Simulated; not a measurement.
C₃H₄SSi. Total charge 0; spin multiplicity 1. All single points use the PBE0-D4/def2-TZVP geometry.

```xyz
9

Si   -1.713    0.083    0.266
C     0.007   -0.011   -0.365
C     1.192    0.552   -0.324
C     2.432    0.167   -0.027
S     1.302   -1.354   -0.126
H    -1.776   -0.006    1.749
H    -2.247    1.390   -0.189
H    -2.502   -1.027   -0.319
H     3.305    0.206   -0.665
```

Q: What is the dipole moment at B3LYP/def2-TZVPP? (Best estimate.)

A: Computed: 0.59 D, with components (-0.30, 0.13, -0.49) D in this frame, pointing from negative to positive charge.

Q: And with PBE, r2SCAN, ωB97M-V? (An estimate is asked.)

A: the program gave: PBE 0.53 D, r2SCAN 0.57 D, ωB97M-V 0.62 D.

Q: Give the Mulliken charges with B3LYP, r2SCAN, PBE in def2-TZVPP. (An estimate is asked.)

A: The calculation gave: 
```csv
atom,B3LYP,r2SCAN,PBE
Si1,0.30,0.34,0.23
C2,-0.20,-0.21,-0.14
C3,0.11,0.10,0.08
C4,-0.23,-0.19,-0.19
S5,0.05,0.04,0.03
H6,-0.05,-0.06,-0.04
H7,-0.05,-0.06,-0.04
H8,-0.05,-0.06,-0.04
H9,0.13,0.10,0.12
```

B3LYP here is the variant with VWN-RPA as its local correlation; programs differ in this.

Wall-clock times of runs on this molecule (9 atoms): PBE0-D4/def2-TZVPP single point, 7 s; B97M-V/def2-TZVPP single point, 17 s; PBE0-D4/def2-TZVP relaxation, 88 s; PBE0-D4/def2-TZVP vibrational analysis, 3.9 min. They ran on 2 threads of Arm Neoverse V1. The hosts were shared, so the times are rough. The program was a development build.
